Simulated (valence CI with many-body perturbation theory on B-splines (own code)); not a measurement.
The numbers below are computed, except where a source is named.
## Lr97+: what the settings do

Method: relativistic CI+MBPT: four valence electrons over a frozen Dirac-Fock core [He], a basis of 6 s, 6 p, 5 d, 3 f, 1 g functions for each j, with the one-electron correlation potential Σ1 (screened to all orders), the two-electron term Σ2, the three-electron term Σ3, Breit, model QED; selected single and double excitations, second order for the rest, scaled by the run's own slope (own B-spline code, finite nucleus).

No measured spectrum was set against this ion. As an estimate, large intervals hold to a few tenths of a per cent, small ones and those within an open d or f shell to about a per cent.

The reference run has the lowest level (2s^2 2p1/2^2) J=0 and an ionisation energy of 41564.5 eV. Its largest variational space holds 7300 state functions.

Levels are named by their leading jj configuration (3d3/2^4 stands for four electrons in 3d with j = 3/2), which in mixed levels can hold well under half, so a name can repeat and another be missing. Letters in brackets count levels of one name in rising energy.

Changed runs:
A. Breit term on → off; QED terms on → off
B. logarithmic knot step 0.27 → 0.33
C. QED terms on → off
D. box radius (bohr) 0.59559 → 0.26 (bad on purpose)

Excitation energies of the reference run in × 10³ cm⁻¹, and shifts in cm⁻¹:

| Level | Reference | A | B | C | D |
| --- | --- | --- | --- | --- | --- |
| (2s^2 2p1/2 2p3/2) J=1 | 57225 | +765666 | -42 | -2568 | -279 |
| (2s^2 2p1/2 2p3/2) J=2 | 57331 | +951405 | -42 | -2665 | -396 |
| (2s 2p1/2^2 2p3/2) J=2 | 61495 | +838405 | -14 | +481891 | -502 |
| (2s 2p1/2^2 2p3/2) J=1 | 62653 | +740461 | -14 | +482838 | -352 |
| (2s^2 2p3/2^2) J=2 | 115221 | +1530422 | -83 | +1206 | -368 |
| (2s^2 2p3/2^2) J=0 | 116068 | +1321194 | -83 | +1721 | -109 |
| (2s 2p1/2 2p3/2^2) J=2 [a] | 118487 | +1523122 | -54 | +481507 | -646 |
| (2s 2p1/2 2p3/2^2) J=3 | 118831 | +1841843 | -55 | +481113 | -879 |
| (2s 2p1/2 2p3/2^2) J=0 | 119866 | +1337961 | -53 | +482508 | -248 |
| (2s 2p1/2 2p3/2^2) J=1 [a] | 120143 | +1489444 | -56 | +482416 | -572 |
| (2s 2p1/2 2p3/2^2) J=2 [b] | 120146 | +1654839 | -55 | +482427 | -665 |
| (2s 2p1/2 2p3/2^2) J=1 [b] | 120210 | +1491154 | -55 | +482127 | -388 |
| Ionisation energy (eV) | 41564.5 | +154.9 | -0.0059 | +12.2 | -0.084 |

Cost: 4 timed runs behind this took 4.9 to 5.7 s of wall time each, on one thread of Arm Neoverse V1. The hosts were shared, so the times are rough.
